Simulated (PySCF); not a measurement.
Isomers of C4H11BO2.

All values: B3LYP/def2-SVPD (PySCF) at PBE0-D3(BJ)/def2-SVP geometries, gas phase, one conformer each. Core orbitals are frozen in the response; Δα² is half the sum of the squared differences of the principal polarisabilities.

Task: Rank by vertical ionisation energy (ΔSCF), lowest first.
A. `[CH3:1][CH2:2][C@H:3]([CH3:4])[B:5]([OH:6])[OH:7]` with C1–C2–C3–C4 -178°, C2–C3–B5–O6 -129°, C3–B5–O6–H 2°, C3–B5–O7–H 179°
B. `[CH3:1][CH2:2][CH2:3][O:4][BH:5][O:6][CH3:7]` with C1–C2–C3–O4 -174°, C2–C3–O4–B5 -98°, C3–O4–B5–O6 177°, O4–B5–O6–C7 -1°
C. `[CH3:1][O:2][BH:3][CH2:4][CH2:5][O:6][CH3:7]` with C1–O2–B3–C4 179°, O2–B3–C4–C5 -1°, B3–C4–C5–O6 -179°, C4–C5–O6–C7 180°
D. `[CH3:1][CH2:2][CH2:3][CH2:4][B:5]([OH:6])[OH:7]` with C1–C2–C3–C4 180°, C2–C3–C4–B5 -179°, C3–C4–B5–O6 -125°, C4–B5–O6–H 180°, C4–B5–O7–H 180°
E. `[OH:1][BH2-:2][O+:3]1[CH2:4][CH2:5][CH2:6][CH2:7]1` with H–O1–B2–O3 97°, O1–B2–O3–C4 60°, B2–O3–C4–C5 -145°, O3–C4–C5–C6 -16°, C4–C5–C6–C7 33°, C5–C6–C7–O3 -39°

Result: C (9.46 eV), E (9.78 eV), B (10.04 eV), A (10.25 eV), D (10.40 eV).

Task: Rank by dipole moment, lowest first.
A. `[CH3:1][CH2:2][CH2:3][O:4][B:5]([CH3:6])[OH:7]` with C1–C2–C3–O4 176°, C2–C3–O4–B5 173°, C3–O4–B5–C6 -1°, O4–B5–O7–H 1°
B. `[OH:1][BH2-:2][O+:3]1[CH2:4][CH2:5][CH2:6][CH2:7]1` with H–O1–B2–O3 97°, O1–B2–O3–C4 60°, B2–O3–C4–C5 -145°, O3–C4–C5–C6 -16°, C4–C5–C6–C7 33°, C5–C6–C7–O3 -39°
C. `[CH3:1][CH2:2][C@H:3]([CH3:4])[B:5]([OH:6])[OH:7]` with C1–C2–C3–C4 -178°, C2–C3–B5–O6 -129°, C3–B5–O6–H 2°, C3–B5–O7–H 179°
D. `[CH3:1][CH2:2][O:3][BH:4][O:5][CH2:6][CH3:7]` with C1–C2–O3–B4 -104°, C2–O3–B4–O5 177°, O3–B4–O5–C6 1°, B4–O5–C6–C7 84°
E. `[CH3:1][CH2:2][CH2:3][CH2:4][B:5]([OH:6])[OH:7]` with C1–C2–C3–C4 180°, C2–C3–C4–B5 -179°, C3–C4–B5–O6 -125°, C4–B5–O6–H 180°, C4–B5–O7–H 180° (1-butaneboronic acid)
F. `[CH3:1][O:2][BH:3][CH2:4][CH2:5][O:6][CH3:7]` with C1–O2–B3–C4 179°, O2–B3–C4–C5 -1°, B3–C4–C5–O6 -179°, C4–C5–O6–C7 180°

Result: C (1.26 D), D (1.70 D), A (1.89 D), F (2.05 D), E (2.30 D), B (4.97 D).

Task: Rank by HOMO–LUMO gap, highest first.
A. `[CH3:1][CH2:2][CH2:3][O:4][B:5]([CH3:6])[OH:7]` with C1–C2–C3–O4 176°, C2–C3–O4–B5 173°, C3–O4–B5–C6 -1°, O4–B5–O7–H 1°
B. `[CH3:1][CH2:2][O:3][BH:4][O:5][CH2:6][CH3:7]` with C1–C2–O3–B4 -104°, C2–O3–B4–O5 177°, O3–B4–O5–C6 1°, B4–O5–C6–C7 84°
C. `[CH3:1][O:2][BH:3][CH2:4][CH2:5][O:6][CH3:7]` with C1–O2–B3–C4 179°, O2–B3–C4–C5 -1°, B3–C4–C5–O6 -179°, C4–C5–O6–C7 180°
D. `[OH:1][BH2-:2][O+:3]1[CH2:4][CH2:5][CH2:6][CH2:7]1` with H–O1–B2–O3 97°, O1–B2–O3–C4 60°, B2–O3–C4–C5 -145°, O3–C4–C5–C6 -16°, C4–C5–C6–C7 33°, C5–C6–C7–O3 -39°
E. `[CH3:1][CH2:2][CH2:3][CH2:4][B:5]([OH:6])[OH:7]` with C1–C2–C3–C4 180°, C2–C3–C4–B5 -179°, C3–C4–B5–O6 -125°, C4–B5–O6–H 180°, C4–B5–O7–H 180°
F. `[CH3:1][CH2:2][C@H:3]([CH3:4])[B:5]([OH:6])[OH:7]` with C1–C2–C3–C4 -178°, C2–C3–B5–O6 -129°, C3–B5–O6–H 2°, C3–B5–O7–H 179°

Result: B (8.36 eV), A (8.15 eV), F (7.85 eV), E (7.66 eV), D (7.34 eV), C (6.85 eV).

All values together:

| SMILES | μ (D) | HOMO (eV) | LUMO (eV) | α (Å³) | Δα (Å³) | ΔSCF removal energy (eV) |
| --- | --- | --- | --- | --- | --- | --- |
| O[BH2-][O+]1CCCC1 | 4.97 | -7.30 | 0.04 | 10.76 | 1.83 | 9.78 |
| COBCCOC | 2.05 | -7.03 | -0.18 | 11.29 | 3.85 | 9.46 |
| CCOBOCC | 1.70 | -8.01 | 0.36 | 10.95 | 2.93 | 10.10 |
| CCCCB(O)O | 2.30 | -8.29 | -0.63 | 10.95 | 3.42 | 10.40 |
| CC[C@H](C)B(O)O | 1.26 | -8.09 | -0.24 | 10.73 | 0.88 | 10.25 |
| CCCOBOC | 1.68 | -7.95 | 0.37 | 11.01 | 3.84 | 10.04 |
| CCCOB(C)O | 1.89 | -8.15 | 0.00 | 10.85 | 3.35 | 10.41 |

Conformers: `[OH:1][BH2-:2][O+:3]1[CH2:4][CH2:5][CH2:6][CH2:7]1` with H–O1–B2–O3 97°, O1–B2–O3–C4 60°, B2–O3–C4–C5 -145°, O3–C4–C5–C6 -16°, C4–C5–C6–C7 33°, C5–C6–C7–O3 -39°; `[CH3:1][O:2][BH:3][CH2:4][CH2:5][O:6][CH3:7]` with C1–O2–B3–C4 179°, O2–B3–C4–C5 -1°, B3–C4–C5–O6 -179°, C4–C5–O6–C7 180°; `[CH3:1][CH2:2][O:3][BH:4][O:5][CH2:6][CH3:7]` with C1–C2–O3–B4 -104°, C2–O3–B4–O5 177°, O3–B4–O5–C6 1°, B4–O5–C6–C7 84°; `[CH3:1][CH2:2][CH2:3][CH2:4][B:5]([OH:6])[OH:7]` with C1–C2–C3–C4 180°, C2–C3–C4–B5 -179°, C3–C4–B5–O6 -125°, C4–B5–O6–H 180°, C4–B5–O7–H 180°; `[CH3:1][CH2:2][C@H:3]([CH3:4])[B:5]([OH:6])[OH:7]` with C1–C2–C3–C4 -178°, C2–C3–B5–O6 -129°, C3–B5–O6–H 2°, C3–B5–O7–H 179°; `[CH3:1][CH2:2][CH2:3][O:4][BH:5][O:6][CH3:7]` with C1–C2–C3–O4 -174°, C2–C3–O4–B5 -98°, C3–O4–B5–O6 177°, O4–B5–O6–C7 -1°; `[CH3:1][CH2:2][CH2:3][O:4][B:5]([CH3:6])[OH:7]` with C1–C2–C3–O4 176°, C2–C3–O4–B5 173°, C3–O4–B5–C6 -1°, O4–B5–O7–H 1°.

Task: By how much does the ΔSCF value exceed −ε(HOMO) over the species that have both?

Result: By 2.09 to 2.48 eV, 2.23 eV on average, over 7 species.

Run times: 7 timed runs behind this (TDDFT B3LYP/def2-SVPD; inputs of 18 atoms) took 2.2 to 9 min of wall time each (median 3.9 min), on one thread of various Arm Neoverse processors. The hosts were shared, so the times are rough.
